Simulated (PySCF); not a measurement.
PySCF input (HF/def2-TZVPD):

```python
from pyscf import gto, scf, dft

mol = gto.M(
    atom='''
    Ga   -0.30294375   -0.14672427   -0.24381653
    O     1.04322386    0.40060262    0.81135595
    H     1.04546530    1.34363154    1.06746482
    ''',
    basis='def2-tzvpd',
    charge=1,
    spin=1,
    verbose=4,
)

mf = scf.UHF(mol).density_fit(auxbasis='def2-universal-jkfit')
mf.conv_tol = 1e-9
mf.max_cycle = 100
mf.max_memory = 1500
mf.kernel()
if not mf.converged:
    mf = mf.newton()
    mf.kernel(mf.make_rdm1())
for _ in range(2):
    mo, _, stable, _ = mf.stability(return_status=True)
    if stable:
        break
    mf.kernel(mf.make_rdm1(mo, mf.mo_occ))
mf.analyze()
```

Output:

```
PySCF version 2.14.0

[INPUT] verbose = 4
[INPUT] num. atoms = 3
[INPUT] num. electrons = 39
[INPUT] charge = 1
[INPUT] spin (= nelec alpha-beta = 2S) = 1
[INPUT] symmetry False subgroup None
[INPUT] Mole.unit = angstrom
[INPUT] Symbol           X                Y                Z      unit          X                Y                Z       unit  Magmom
[INPUT]  1 Ga    -0.302943750000  -0.146724270000  -0.243816530000 AA   -0.572480718649  -0.277268686127  -0.460746466342 Bohr   0.0
[INPUT]  2 O      1.043223860000   0.400602620000   0.811355950000 AA    1.971407382012   0.757029236583   1.533240535036 Bohr   0.0
[INPUT]  3 H      1.045465300000   1.343631540000   1.067464820000 AA    1.975643089736   2.539095622928   2.017216157408 Bohr   0.0

nuclear repulsion = 84.2449644512329
number of shells = 37
number of NR pGTOs = 172
number of NR cGTOs = 103
basis = def2-tzvpd
ecp = {}

******** <class 'pyscf.df.df_jk.DFUHF'> ********
method = DFUHF
initial guess = minao
damping factor = 0
level_shift factor = 0
DIIS = <class 'pyscf.scf.diis.CDIIS'>
diis_start_cycle = 1
diis_space = 8
diis_damp = 0
SCF conv_tol = 1e-09
SCF conv_tol_grad = None
SCF max_cycles = 100
direct_scf = False
number electrons alpha = 20  beta = 19
Set gradient conv threshold to 3.16228e-05
******** <class 'pyscf.df.df.DF'> ********
auxbasis = def2-universal-jkfit
init E= -1998.0770978472
  alpha nocc = 20  HOMO = -0.279341034292486  LUMO = 0.0231293272632234
  beta  nocc = 19  HOMO = -0.487859710098405  LUMO = -0.279341034292486

WARN: HOMO -0.279341034292486 >= LUMO -0.279341034292486

cycle= 1 E= -1998.36729063268  delta_E= -0.29  |g|= 0.424  |ddm|= 1.05
  alpha nocc = 20  HOMO = -0.635394336068308  LUMO = -0.183967952040134
  beta  nocc = 19  HOMO = -0.626770669635059  LUMO = -0.32725521263572
  HOMO = -0.626770669635  LUMO = -0.327255212636  gap/eV = 8.15023
cycle= 2 E= -1998.41299783326  delta_E= -0.0457  |g|= 0.362  |ddm|= 0.562
  alpha nocc = 20  HOMO = -0.672121045366467  LUMO = -0.168555233139974
  beta  nocc = 19  HOMO = -0.727495645570059  LUMO = -0.315424198216299
  HOMO = -0.672121045366  LUMO = -0.315424198216  gap/eV = 9.70622
cycle= 3 E= -1998.45064211887  delta_E= -0.0376  |g|= 0.0409  |ddm|= 0.183
  alpha nocc = 20  HOMO = -0.672170517320104  LUMO = -0.158122370673571
  beta  nocc = 19  HOMO = -0.717499236013004  LUMO = -0.290207867926547
  HOMO = -0.67217051732  LUMO = -0.290207867927  gap/eV = 10.39373
cycle= 4 E= -1998.45299278922  delta_E= -0.00235  |g|= 0.0183  |ddm|= 0.0875
  alpha nocc = 20  HOMO = -0.675461633754345  LUMO = -0.157784465042599
  beta  nocc = 19  HOMO = -0.719517531095257  LUMO = -0.286359987333384
  HOMO = -0.675461633754  LUMO = -0.286359987333  gap/eV = 10.58800
[...]
  beta  nocc = 19  HOMO = -0.71134829938874  LUMO = -0.281901477581087
  HOMO = -0.675742684308  LUMO = -0.281901477581  gap/eV = 10.71697
Extra cycle  E= -1998.45364924523  delta_E= -1.23e-11  |g|= 2.54e-06  |ddm|= 5.93e-06
converged SCF energy = -1998.45364924523  <S^2> = 0.78519644  2S+1 = 2.0348921
uhf_internal: lowest eigs of H = [0.1272025  0.15694533 0.34542774]
<class 'pyscf.df.df_jk.DFUHF'> wavefunction is stable in the internal stability analysis
**** SCF Summaries ****
Total Energy =                       -1998.453649245226870
Nuclear Repulsion Energy =              84.244964451232917
One-electron Energy =                -2945.675005844071165
Two-electron Energy =                  862.976392147611477
Two-electron Coulomb Energy =          944.948138644425399
DFT Exchange-Correlation Energy =      -81.971746496813921
HOMO-LUMO gap [eV] =                    10.716965106825123
**** MO energy ****
                             alpha | beta                alpha | beta
MO #1   energy= -379.13840176923   | -379.135867212514  occ= 1 | 1
MO #2   energy= -48.4863253571401  | -48.4840137824869  occ= 1 | 1
MO #3   energy= -42.8131848123789  | -42.813115845539   occ= 1 | 1
MO #4   energy= -42.8130208530251  | -42.812946945692   occ= 1 | 1
MO #5   energy= -42.8111085436387  | -42.8088135379252  occ= 1 | 1
MO #6   energy= -20.8196987662881  | -20.8032946151632  occ= 1 | 1
MO #7   energy= -6.71661905100284  | -6.70904584711937  occ= 1 | 1
MO #8   energy= -4.8067243832968   | -4.80412010490779  occ= 1 | 1
MO #9   energy= -4.80614358308472  | -4.80357867921922  occ= 1 | 1
MO #10  energy= -4.80165416402016  | -4.79743059091703  occ= 1 | 1
MO #11  energy= -1.59385418681841  | -1.55293172512405  occ= 1 | 1
MO #12  energy= -1.51904450115998  | -1.51711906880269  occ= 1 | 1
MO #13  energy= -1.51903932566203  | -1.5171148132704   occ= 1 | 1
MO #14  energy= -1.51276341888608  | -1.5113893744024   occ= 1 | 1
MO #15  energy= -1.5124420836141   | -1.51124715860382  occ= 1 | 1
MO #16  energy= -1.49086196279269  | -1.46983807872957  occ= 1 | 1
MO #17  energy= -0.927991914205165 | -0.893444038050859 occ= 1 | 1
MO #18  energy= -0.813695699203429 | -0.734302529050901 occ= 1 | 1
MO #19  energy= -0.752940083071969 | -0.71134829938874  occ= 1 | 1
MO #20  energy= -0.67574268430787  | -0.281901477581087 occ= 1 | 0
MO #21  energy= -0.196578612730237 | -0.15787397993186  occ= 0 | 0
MO #22  energy= -0.189732019973973 | -0.150737906236526 occ= 0 | 0
MO #23  energy= -0.112020007230776 | -0.0908738894874888 occ= 0 | 0
MO #24  energy= -0.0853728728701356 | -0.0713564323932629 occ= 0 | 0
MO #25  energy= -0.0396299009779301 | -0.0357806276446646 occ= 0 | 0
MO #26  energy= -0.0356565589017635 | -0.0335249864094473 occ= 0 | 0
MO #27  energy= -0.0311512888140982 | -0.0273981025058531 occ= 0 | 0
MO #28  energy= -0.0175902009913984 | -0.0154830896959801 occ= 0 | 0
MO #29  energy= -0.0134921230100567 | -0.011880124193999 occ= 0 | 0
MO #30  energy= -0.00704933632609168 | -0.00394884592501972 occ= 0 | 0
MO #31  energy= 0.0037357466461002 | 0.00856353285447888 occ= 0 | 0
MO #32  energy= 0.0293396930408753 | 0.0462746659776494 occ= 0 | 0
MO #33  energy= 0.0826875762059342 | 0.0948314535392086 occ= 0 | 0
MO #34  energy= 0.123360786905603  | 0.134999948581734  occ= 0 | 0
MO #35  energy= 0.138820818711977  | 0.142244688308061  occ= 0 | 0
MO #36  energy= 0.141149385782825  | 0.162621312714957  occ= 0 | 0
MO #37  energy= 0.15871140979602   | 0.168176533710581  occ= 0 | 0
MO #38  energy= 0.164771723091377  | 0.177389643885409  occ= 0 | 0
MO #39  energy= 0.178902146722481  | 0.190836448454914  occ= 0 | 0
MO #40  energy= 0.180666126810813  | 0.195992689277779  occ= 0 | 0
MO #41  energy= 0.213028118750903  | 0.215979783937338  occ= 0 | 0
MO #42  energy= 0.214143820656167  | 0.226887971152342  occ= 0 | 0
MO #43  energy= 0.232563588488015  | 0.23594963159765   occ= 0 | 0
MO #44  energy= 0.2660281079059    | 0.273634800712869  occ= 0 | 0
MO #45  energy= 0.298770862272811  | 0.304031563665641  occ= 0 | 0
MO #46  energy= 0.375318781334544  | 0.379027729483701  occ= 0 | 0
MO #47  energy= 0.398760097925742  | 0.400382276085945  occ= 0 | 0
MO #48  energy= 0.401977387520642  | 0.436510341470891  occ= 0 | 0
MO #49  energy= 0.47386834339178   | 0.484553377030918  occ= 0 | 0
MO #50  energy= 0.497109326621962  | 0.502888963827219  occ= 0 | 0
MO #51  energy= 0.530802264782046  | 0.542609999902527  occ= 0 | 0
MO #52  energy= 0.670482712685696  | 0.674394269823259  occ= 0 | 0
MO #53  energy= 0.671438348066816  | 0.67703287267931   occ= 0 | 0
MO #54  energy= 0.756917820916499  | 0.767649719133146  occ= 0 | 0
MO #55  energy= 0.802642004886538  | 0.815075928497334  occ= 0 | 0
MO #56  energy= 0.803647839915066  | 0.816116498576299  occ= 0 | 0
MO #57  energy= 0.820598902054898  | 0.836604904202195  occ= 0 | 0
MO #58  energy= 0.824262995916437  | 0.840954003368595  occ= 0 | 0
MO #59  energy= 0.828971618645237  | 0.841066809947225  occ= 0 | 0
MO #60  energy= 0.829054824647581  | 0.841581686934594  occ= 0 | 0
MO #61  energy= 0.877615019016957  | 0.905869401537821  occ= 0 | 0
MO #62  energy= 0.92802099449567   | 0.948828512301948  occ= 0 | 0
MO #63  energy= 0.940619462674973  | 0.955030159885403  occ= 0 | 0
MO #64  energy= 0.973520404805297  | 0.986927617087829  occ= 0 | 0
MO #65  energy= 1.00099305066799   | 1.01027118203627   occ= 0 | 0
MO #66  energy= 1.0707535766051    | 1.08602792442161   occ= 0 | 0
MO #67  energy= 1.10744072347033   | 1.11634261196335   occ= 0 | 0
MO #68  energy= 1.2713819559491    | 1.29688744152033   occ= 0 | 0
MO #69  energy= 1.62288730754663   | 1.62433861804698   occ= 0 | 0
MO #70  energy= 1.7183710615267    | 1.73115975514013   occ= 0 | 0
MO #71  energy= 1.82986280468013   | 1.83453459075874   occ= 0 | 0
MO #72  energy= 1.94210464569006   | 1.96448926553202   occ= 0 | 0
MO #73  energy= 1.99668670077362   | 2.02202245400244   occ= 0 | 0
MO #74  energy= 2.20950142279      | 2.21253408753023   occ= 0 | 0
MO #75  energy= 2.30696925342271   | 2.31807388487881   occ= 0 | 0
MO #76  energy= 2.35476310305526   | 2.36275746150466   occ= 0 | 0
MO #77  energy= 2.36015441028169   | 2.36782235391098   occ= 0 | 0
MO #78  energy= 2.38607126347552   | 2.39738665939724   occ= 0 | 0
MO #79  energy= 2.41830006753488   | 2.43121817692776   occ= 0 | 0
MO #80  energy= 2.51076342725311   | 2.52966305206733   occ= 0 | 0
MO #81  energy= 2.63671952132334   | 2.64193750615128   occ= 0 | 0
MO #82  energy= 2.91571070464806   | 2.92209198332363   occ= 0 | 0
MO #83  energy= 2.96885774652969   | 2.97871021048464   occ= 0 | 0
MO #84  energy= 3.15771037184775   | 3.18219671887755   occ= 0 | 0
MO #85  energy= 3.47587906901523   | 3.48401511349034   occ= 0 | 0
MO #86  energy= 3.52668385643686   | 3.55661901467157   occ= 0 | 0
MO #87  energy= 3.57034421146992   | 3.57933991313402   occ= 0 | 0
MO #88  energy= 3.8195664253699    | 3.84849439573486   occ= 0 | 0
MO #89  energy= 4.01517404705982   | 4.02384220679889   occ= 0 | 0
MO #90  energy= 5.20817090435116   | 5.21352252954685   occ= 0 | 0
MO #91  energy= 5.34581362109781   | 5.36027926292342   occ= 0 | 0
MO #92  energy= 5.38598306875952   | 5.40154265956042   occ= 0 | 0
MO #93  energy= 5.47146847064128   | 5.492265526933     occ= 0 | 0
MO #94  energy= 5.55411060371428   | 5.57707056988212   occ= 0 | 0
MO #95  energy= 5.63998966058408   | 5.6438345464602    occ= 0 | 0
MO #96  energy= 5.70076481619213   | 5.71618449968825   occ= 0 | 0
MO #97  energy= 6.44255525328404   | 6.45295699721123   occ= 0 | 0
MO #98  energy= 6.7208213346376    | 6.74260654001302   occ= 0 | 0
MO #99  energy= 6.77868430050293   | 6.8108538565593    occ= 0 | 0
MO #100 energy= 6.81662884958358   | 6.83866688288941   occ= 0 | 0
MO #101 energy= 7.11017041707766   | 7.1427557233072    occ= 0 | 0
MO #102 energy= 7.27784756829588   | 7.2926000365969    occ= 0 | 0
MO #103 energy= 44.9711724442096   | 44.9796565864351   occ= 0 | 0

[...]
```
